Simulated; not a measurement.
Abridged output of a molecular run:

```
Functional definition: HF
1346 factors; integrals over basis functions are off by at most 8.5e-4 eV
mean field evaluation 1: about -15401.6636 eV, gradient 4.1e1 eV
mean field evaluation 2: about -15401.8849 eV, gradient 4.2e1 eV
mean field evaluation 4: about -15405.3076 eV, gradient 3.5e0 eV
mean field evaluation 8: about -15405.3589 eV, gradient 1.6e-1 eV
mean field -15405.35897034 eV, -566.1365000326 hartree, gradient 3.1e-6 eV, S^2 0.000000; 0 other end points of the search recorded, 0 dependent functions left out
9 core orbitals not correlated: weight in the atoms' cores, before any rotation towards them, 1.000 or more for the frozen orbitals, at most 0.000 for the correlated occupied ones
reference -15405.35897034 eV, -566.1365000326 hartree; 15, 15 occupied and 198, 198 virtual orbitals, 1346 factors
second order -25.43537518 eV of doubles, -0.00000000 eV of singles
cycle   1  -25.52268984 eV  change   -8.7e-2 eV  update   1.0e-1
cycle   2  -26.07588309 eV  change   -5.5e-1 eV  update   3.1e-2
cycle   3  -26.21168119 eV  change   -1.4e-1 eV  update   1.6e-2
cycle   4  -26.19778740 eV  change    1.4e-2 eV  update   3.8e-3
cycle   5  -26.19656635 eV  change    1.2e-3 eV  update   1.6e-3
cycle   6  -26.19785302 eV  change   -1.3e-3 eV  update   4.6e-4
cycle   7  -26.19782750 eV  change    2.6e-5 eV  update   1.8e-4
cycle   8  -26.19772027 eV  change    1.1e-4 eV  update   5.5e-5
cycle   9  -26.19773754 eV  change   -1.7e-5 eV  update   2.3e-5
perturbative correction -0.91237047 eV, -0.0335289962 hartree
Total energy: -15432.46907834 eV, -567.1327781259 hartree
```

Its atoms:

Z-matrix (Å, degrees):
```
Si
C 1 1.838
F 1 1.589 2 110.2
F 1 1.590 2 108.7 3 -117.6
H 1 1.476 2 115.1 3 121.1
C 2 1.331 1 122.2 3 122.3
H 2 1.089 1 119.1 3 -58.4
H 6 1.086 2 121.7 1 -0.8
H 6 1.086 2 122.1 1 179.5
```

Q: Which basis set was used?
A. cc-pV(D+d)Z
B. def2-TZVPPD
C. def2-TZVPP
D. def2-QZVPP

A: C. It gives 222 functions.

Q: Write the keys of the input that set method, charge and spin (a neutral closed shell needs none for the last two).

A: 
```yaml
correlation: {method: ccsd_t}
```

Wall time of a run on this molecule (9 atoms): CCSD(T)/def2-TZVPP single point, 3.7 min. It ran on 2 threads (processor not recorded). The program was a development build.
